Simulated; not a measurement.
Harmonic frequencies (cm⁻¹) at PBE0-D4/def2-TZVP from the program: 102, 127, 133, 163, 318, 339, 430, 484, 629, 668, 717, 827, 864, 1273, 1446, 1450, 2197, 2333, 3071, 3166, 3175.

Problem. Which molecule is it?
A. `[SeH][Ge]([SeH])([SeH])[SeH]`
B. `[OH][GeH]([F])[GeH3]`
C. `[CH3][GeH]([Cl])[C]#N`
D. `[CH3][Ge]([SH])([Cl])[Cl]`

Solution. C.

Wall times of runs on species here: PBE0-D4/def2-TZVP vibrational analysis (4 runs), 55 s to 2.5 min each. They ran on 2 to 4 threads of various AMD EPYC, Arm Neoverse and Intel Xeon processors (where recorded), plus one NVIDIA H100 GPU for one of the runs. Some shared hosts and GPUs; development build.
